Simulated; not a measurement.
Nd+, 59 electrons, occupied as [Xe] 4f4 6s1.

Calculated with a radial shooting solver on a logarithmic mesh with Libxc functionals: Dirac Kohn-Sham, SOGGA, spin-unpolarised, spherical densities, finite nucleus; open shells fill j = l - 1/2 first; Fermi nuclear charge, rms radius 4.9123 fm.

Energy parts (hartree):
| part | energy |
|---|---|
| total | -9625.2008 |
| kinetic | 10378.5561 |
| electron-nucleus | -23509.1249 |
| Hartree | 3724.3342 |
| exchange-correlation | -218.9663 |

Orbitals (lengths in bohr, moments of r in powers of bohr; r(90%) holds 90 % of the orbital's charge):
| orbital | occ. | eigenvalue (hartree) | <r> | r(90%) |
|---|---|---|---|---|
| 1s1/2 | 2 | -1592.847 | 0.02364 | 0.0427 |
| 2s1/2 | 2 | -257.7012 | 0.1005 | 0.156 |
| 2p1/2 | 2 | -243.8564 | 0.08423 | 0.139 |
| 2p3/2 | 4 | -224.7572 | 0.09065 | 0.147 |
| 3s1/2 | 2 | -56.05705 | 0.2661 | 0.391 |
| 3p1/2 | 2 | -50.13820 | 0.2557 | 0.384 |
| 3p3/2 | 4 | -46.32609 | 0.2682 | 0.402 |
| 3d3/2 | 4 | -36.00307 | 0.2395 | 0.375 |
| 3d5/2 | 6 | -35.17873 | 0.2434 | 0.380 |
| 4s1/2 | 2 | -11.30565 | 0.6075 | 0.873 |
| 4p1/2 | 2 | -9.07198 | 0.6240 | 0.908 |
| 4p3/2 | 4 | -8.24421 | 0.6523 | 0.949 |
| 4d3/2 | 4 | -4.57117 | 0.7018 | 1.06 |
| 4d5/2 | 6 | -4.42502 | 0.7120 | 1.07 |
| 4f5/2 | 4 | -0.28236 | 1.100 | 1.96 |
| 4f7/2 | 0 | -0.26754 | 1.120 | 2.00 |
| 5s1/2 | 2 | -1.69988 | 1.474 | 2.12 |
| 5p1/2 | 2 | -1.10466 | 1.663 | 2.44 |
| 5p3/2 | 4 | -0.99300 | 1.754 | 2.57 |
| 5d3/2 | 0 | -0.26932 | 2.832 | 4.48 |
| 5d5/2 | 0 | -0.26153 | 2.894 | 4.58 |
| 6s1/2 | 1 | -0.29620 | 4.026 | 5.83 |
| 6p1/2 | 0 | -0.19526 | 4.964 | 7.22 |
| 6p3/2 | 0 | -0.18474 | 5.178 | 7.51 |

The highest occupied level is 4f5/2 at -7.683 eV. The electron density at the nucleus is 4.529e+05 e/bohr^3. For comparison, the ionisation energy in NIST's Atomic Spectra Database is 10.78 eV (semi-empirical). In exact Kohn-Sham theory the highest level is minus the ionisation energy, but local and semilocal functionals leave it too shallow, through self-interaction and a potential that decays too fast; potentials with the right tail come closer. The density falls to 0.001 e/bohr^3 at r = 4.60 bohr. Summed over all electrons, <r^2> = 60.97 bohr^2, which gives a Langevin (diamagnetic) susceptibility term of -48.3 x 10^-6 cm^3/mol.

Beside tabulated values, note that spin-unpolarised runs miss the spin-polarisation part of the exchange energy of open shells.

Time and hardware: the run behind this took 0.15 s of wall time on one thread of Arm Neoverse V2. The host was shared with other jobs, which can slow a run.
